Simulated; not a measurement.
Reaction (redistribution): `N[SiH](Cl)Br` + `[SiH3][SiH2]CCl` → `N[SiH]([SiH3])Cl` + `ClC[SiH2]Br`

Calculated with an electronic-structure code (gas phase, PBE0-D4/def2-TZVP geometries, no zero-point term in ΔE). CBS: MP2 limit from def2 TZ/QZ plus the TZ coupled-cluster correction, frozen cores. Functionals use def2-TZVPP. For Br outer-core shells are correlated without core-valence functions, which leaves a few kJ/mol of doubt a bond. Scalar relativity is left out up to krypton. One conformer a species, not always the lowest.

`N[SiH](Cl)Br`:

Cartesian coordinates in Å:
```
N 0.988 -0.082 0.538
Si -0.389 0.173 -0.413
Cl -0.434 -1.289 -1.836
Br -2.324 0.081 0.685
H 1.220 -1.010 0.856
H 1.272 0.620 1.204
H -0.332 1.507 -1.034
```

`[SiH3][SiH2]CCl`:

Z-matrix (Å, degrees):
```
Si
Si 1 2.344
H 1 1.487 2 110.4
H 1 1.488 2 110.3 3 120.2
H 1 1.489 2 110.3 3 -120.2
C 2 1.889 1 109.7 3 179.7
H 2 1.486 1 110.2 3 -60.5
H 2 1.486 1 110.2 3 59.9
Cl 6 1.786 2 110.5 1 -180.0
H 6 1.091 2 111.6 1 -60.6
H 6 1.091 2 111.6 1 60.6
```

`N[SiH]([SiH3])Cl`:

Cartesian coordinates in Å:
```
N -0.008 -1.058 -1.440
Si -0.768 0.003 -0.342
Si 0.694 0.483 1.415
Cl -1.320 1.840 -1.155
H 0.930 -0.876 -1.761
H -0.548 -1.531 -2.148
H -2.042 -0.635 0.069
H 0.120 1.541 2.286
H 1.983 0.968 0.848
H 0.958 -0.734 2.228
```

`ClC[SiH2]Br`:

Cartesian coordinates in Å:
```
Cl -0.013 -0.317 -2.214
C -0.767 -0.055 -0.624
Si 0.524 -0.070 0.738
Br 1.886 1.657 0.495
H -1.302 0.894 -0.656
H -1.494 -0.855 -0.462
H -0.155 0.061 2.050
H 1.321 -1.315 0.673
```

```tsv
species	ωB97X-V energy (Eh)
`N[SiH](Cl)Br`	-3380.22587
`[SiH3][SiH2]CCl`	-1081.37164
`N[SiH]([SiH3])Cl`	-1097.50730
`ClC[SiH2]Br`	-3364.08839
```

(1) Work out ΔE.

Largest T1 diagnostic among the species: 0.011.

Results:

(1) ΔE = (-1097.50730) + (-3364.08839) − (-3380.22587) − (-1081.37164) = 0.00182 Eh = +4.8 kJ/mol. CCSD(T)/CBS gives +5.4 kJ/mol.

Wall times of runs on species here (7 to 11 atoms): PBE0-D4/def2-TZVPP single point (4 runs), 2.9 to 5.5 s each; wB97X-V/def2-TZVPP single point (4 runs), 6.5 to 14 s each; PBE0-D4/def2-TZVP relaxation (4 runs), 21 to 60 s each; CCSD(T)/def2-TZVPP single point (4 runs), 84 s to 2.7 min each; PBE0-D4/def2-TZVP vibrational analysis (2 runs), 90 s to 3.4 min each. They ran on 2 to 4 threads of Arm Neoverse V1 or Arm Neoverse V2 (where recorded). Some hosts were shared with other jobs. The program was a development build.
